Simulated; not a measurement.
All-electron atom: Zr II in [Kr] 4d2 5s1. Calculated with a radial shooting solver on a logarithmic mesh with Libxc functionals: Dirac Kohn-Sham, XLYP, spin-unpolarised, spherical densities, finite nucleus; open shells are shared between the two j in proportion to 2j + 1; Fermi nuclear charge, rms radius 4.2694 fm.

Unscreened Slater integrals over Kohn-Sham orbitals (cm^-1). Large and small components are both included. Empty in this configuration: 5p1/2.

integral          value
F0(4d5/2,4d5/2)   92766
F2(4d5/2,4d5/2)   45272
F4(4d5/2,4d5/2)   29070
F0(4d5/2,4d3/2)   93209
F2(4d5/2,4d3/2)   45493
G2(4d5/2,4d3/2)   45483
G4(4d5/2,4d3/2)   29210
F0(4d5/2,5s1/2)   67234
G2(4d5/2,5s1/2)   17947
F0(4d5/2,4p3/2)  110650
F2(4d5/2,4p3/2)   50779
G1(4d5/2,4p3/2)   61156
G3(4d5/2,4p3/2)   36841
F0(4d5/2,5p1/2)   56451
G3(4d5/2,5p1/2)  8946.9
F0(4d3/2,4d3/2)   93658
F2(4d3/2,4d3/2)   45721
F0(4d3/2,5s1/2)   67379
G2(4d3/2,5s1/2)   17665
F0(4d3/2,4p3/2)  111400
F2(4d3/2,4p3/2)   51364
G1(4d3/2,4p3/2)   62101
G3(4d3/2,4p3/2)   37416
F0(4d3/2,5p1/2)   56536
G1(4d3/2,5p1/2)   11799
F0(5s1/2,5s1/2)   57632
F0(5s1/2,4p3/2)   72290
G1(5s1/2,4p3/2)  5377.8
F0(5s1/2,5p1/2)   50893
G1(5s1/2,5p1/2)   32489
F0(4p3/2,4p3/2)  143560
F2(4p3/2,4p3/2)   75278
F0(4p3/2,5p1/2)   59419
G2(4p3/2,5p1/2)  3225.9
F0(5p1/2,5p1/2)   46369

Timing: the run behind this took 0.14 s of wall time on one thread (processor not recorded).
